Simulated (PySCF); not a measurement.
HGe, charge +1, singlet, at a GFN2-xTB geometry (a state made from the parent by changing its charge), atoms displaced at random by about 0.03 Å a coordinate; DF-PBE0/STO-3G, gradient (PySCF).

Here is a job for PySCF.
```python
from pyscf import gto, scf, dft

mol = gto.M(
    atom='''
Ge    0.019463    0.014257   -0.039404
H    -0.036849    0.045790    1.560853
''',
    basis='sto-3g',
    charge=1,
    spin=0,
    verbose=4,
)

mf = dft.RKS(mol)
mf.xc = 'pbe0'
mf = mf.density_fit(auxbasis='def2-universal-jkfit')
mf.kernel()
g = mf.nuc_grad_method()
g.auxbasis_response = False
grad = g.kernel()
```

It wrote (shortened):

```
PySCF version 2.14.0

[INPUT] verbose = 4
[INPUT] num. atoms = 2
[INPUT] num. electrons = 32
[INPUT] charge = 1
[INPUT] spin (= nelec alpha-beta = 2S) = 0
[INPUT] symmetry False subgroup None
[INPUT] Mole.unit = angstrom
[INPUT] Symbol           X                Y                Z      unit          X                Y                Z       unit  Magmom
[INPUT]  1 Ge     0.019463000000   0.014257000000  -0.039404000000 AA    0.036779739562   0.026941825358  -0.074462768212 Bohr   0.0
[INPUT]  2 H     -0.036849000000   0.045790000000   1.560853000000 AA   -0.069634517964   0.086530559244   2.949584690706 Bohr   0.0

nuclear repulsion = 10.5732489090164
number of shells = 9
number of NR pGTOs = 57
number of NR cGTOs = 19
basis = sto-3g
ecp = {}

******** <class 'pyscf.df.df_jk.DFRKS'> ********
method = DFRKS
initial guess = minao
damping factor = 0
level_shift factor = 0
DIIS = <class 'pyscf.scf.diis.CDIIS'>
diis_start_cycle = 1
diis_space = 8
diis_damp = 0
SCF conv_tol = 1e-09
SCF conv_tol_grad = None
SCF max_cycles = 50
direct_scf = False
XC library pyscf.dft.libxc version 7.1.2
    S. Lehtola, C. Steigemann, M. J. T. Oliveira, and M. A. L. Marques,  SoftwareX 7, 1–5 (2018)
XC functionals = pbe0
    C. Adamo and V. Barone,  J. Chem. Phys. 110, 6158 (1999)
    M. Ernzerhof and G. E. Scuseria,  J. Chem. Phys. 110, 5029 (1999)
radial grids:
    Treutler-Ahlrichs [JCP 102, 346 (1995); DOI:10.1063/1.469408] (M4) radial grids

becke partition: Becke, JCP 88, 2547 (1988); DOI:10.1063/1.454033
pruning grids: <function nwchem_prune>
grids dens level: 3
symmetrized grids: False
atomic radii adjust function: <function treutler_atomic_radii_adjust>
small_rho_cutoff = 0
Set gradient conv threshold to 3.16228e-05
Initial guess from minao.
tot grids = 30448
******** <class 'pyscf.df.df.DF'> ********
auxbasis = def2-universal-jkfit
init E= -2050.808176468
  HOMO = -0.469857723637036  LUMO = -0.328087857670257  gap/eV = 3.85775
cycle= 1 E= -2053.06902516374  delta_E= -2.26  |g|= 0.226  |ddm|=  1.6
  HOMO = -0.46199878387324  LUMO = -0.307611254523272  gap/eV = 4.20110
cycle= 2 E= -2053.0792113904  delta_E= -0.0102  |g|= 0.0439  |ddm|= 0.385
  HOMO = -0.489230014591561  LUMO = -0.320283135994305  gap/eV = 4.59728
cycle= 3 E= -2053.08003494325  delta_E= -0.000824  |g|= 0.0152  |ddm|= 0.134
  HOMO = -0.488174412011929  LUMO = -0.3177389715371  gap/eV = 4.63778
cycle= 4 E= -2053.08017191297  delta_E= -0.000137  |g|= 0.000957  |ddm|= 0.0379
  HOMO = -0.488603914856829  LUMO = -0.317886237989575  gap/eV = 4.64546
cycle= 5 E= -2053.08017433924  delta_E= -2.43e-06  |g|= 0.000239  |ddm|= 0.00704
  HOMO = -0.488664625517721  LUMO = -0.317902665972239  gap/eV = 4.64667
cycle= 6 E= -2053.08017454974  delta_E= -2.11e-07  |g|= 1.57e-05  |ddm|= 0.00264
  HOMO = -0.488664715756716  LUMO = -0.317901532976466  gap/eV = 4.64670
cycle= 7 E= -2053.08017455037  delta_E= -6.25e-10  |g|= 1.92e-07  |ddm|= 0.00015
  HOMO = -0.48866474602955  LUMO = -0.317901602685473  gap/eV = 4.64670
Extra cycle  E= -2053.08017455037  delta_E= -1.82e-12  |g|= 7.2e-08  |ddm|= 7.86e-07
converged SCF energy = -2053.08017455037

******** <class 'pyscf.df.grad.rks.Gradients'> for <class 'pyscf.df.df_jk.DFRKS'> ********
unit = Eh/Bohr
grid_response = False
--------------- DFRKS gradients ---------------
         x                y                z
0 Ge     0.0011992840    -0.0006715426    -0.0341056965
1 H    -0.0011849787     0.0006635922     0.0336707168
----------------------------------------------
```
